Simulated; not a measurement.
Reactions of `[NH2][AlH][Cl]`.

Program: an electronic-structure code. Geometries: PBE0-D4/def2-TZVP. ΔE: electronic, gas phase. CCSD(T)/CBS adds triple-zeta CCSD(T) − MP2 to the extrapolated MP2 energy (def2 sets, frozen cores). This one scheme is used for every species, atoms too. Double bonds are as drawn, so ΔE can hold a change between cis and trans. DFT in def2-TZVPP. B3LYP here is the variant with VWN-RPA as its local correlation; programs differ in this. Open shells (•) are unrestricted, without spin–orbit coupling. Spin–orbit coupling would lower the free atoms: a little for F. Elements past krypton have def2 core potentials. For In outer-core shells are correlated without core-valence functions, so the limit isn't a true one: a few kJ/mol of doubt a bond, and 10 to 20 or more in all where bonds break to atoms. Each species was taken in one conformer, which may not be the lowest. Close contacts that the SMILES don't draw, and that count in the energies: Cl···B 2.08 Å in `BC(C)(F)Cl`.

| reaction | MP2/CBS(def2) (kcal/mol) | B3LYP-D4 (kcal/mol) | PBE0-D4 (kcal/mol) | HF/CBS(def2) (kcal/mol) | CCSD(T)/CBS(def2) (kcal/mol) |
| --- | --- | --- | --- | --- | --- |
| `[NH2][AlH][Cl]` + `OC/C(O)=N\[SiH3]` → `O[CH2][AlH][Cl]` + `N/C(O)=N\[SiH3]` | 26.9 | 24.2 | 22.5 | 26.0 | 26.6 |
| `[NH2][AlH][Cl]` + F• → `[NH2][Al][Cl]`• + H–F | -59.8 | -50.0 | -51.6 | -27.4 | -52.1 |
| `[NH2][AlH][Cl]` + `C[CH2][In]([NH2])[SH]` → `[NH2][Al]([SH])[Cl]` + `C[CH2][InH][NH2]` | -1.7 | -2.6 | -3.1 | -1.9 | -2.2 |
| `[NH2][AlH][Cl]` + `F[SiH3]` → `F[SiH2][AlH][Cl]` + NH₃ | 28.5 | 25.6 | 22.4 | 29.2 | 26.1 |
| `[NH2][AlH][Cl]` + `[SiH3]O[SiH2][SiH3]` → `[NH2][AlH][O][SiH2][SiH3]` + `[SiH3]Cl` | 4.0 | 3.9 | 3.7 | 6.2 | 4.1 |
| `[NH2][AlH][Cl]` + `C=C[SiH](F)F` → `C=[CH][AlH][Cl]` + `N[SiH](F)F` | 5.1 | 5.4 | 4.9 | 4.3 | 5.2 |
| `[NH2][AlH][Cl]` + `NC#C[SiH3]` → `NC#[C][AlH][NH2]` + `[SiH3]Cl` | 10.9 | 10.7 | 10.8 | 10.7 | 10.7 |
| `[NH2][AlH][Cl]` + `[SiH3]N[SiH3]` → `[NH2][AlH][N]([SiH3])[SiH3]` + HCl | 15.7 | 15.5 | 15.9 | 20.7 | 15.3 |
| `[NH2][AlH][Cl]` + `BC(C)(F)Cl` → `[NH2][Al]([Cl])[Cl]` + `BC(C)F` | -45.4 | -43.5 | -41.6 | -54.7 | -45.0 |
| `[NH2][AlH][Cl]` + `CNC` → `C[N](C)[AlH][Cl]` + NH₃ | -0.4 | 0.0 | 0.1 | 3.7 | 0.0 |

Largest T1 diagnostic: 0.014, for `C[CH2][InH][NH2]`.

Wall-clock times of runs on species here (2 to 14 atoms): PBE0-D4/def2-TZVPP single point (28 runs), 0.15 to 7 s each on 2 to 4 threads, plus one NVIDIA H100 GPU for 2 of the runs; B3LYP-D4/def2-TZVPP single point (28 runs), 0.25 to 9.5 s each on 2 to 4 threads, plus one NVIDIA H100 GPU for 2 of the runs; CCSD(T)/def2-TZVPP single point (28 runs), 0.25 s to 19 min each on 2 to 4 threads, plus one NVIDIA H100 GPU for 4 of the runs; PBE0-D4/def2-TZVP vibrational analysis (23 runs), 1.2 s to 3.8 min each on 2 to 4 threads. They ran on various AMD EPYC, Arm Neoverse and Intel Xeon processors (where recorded). Some hosts and some GPUs were shared with other jobs. The program was a development build.
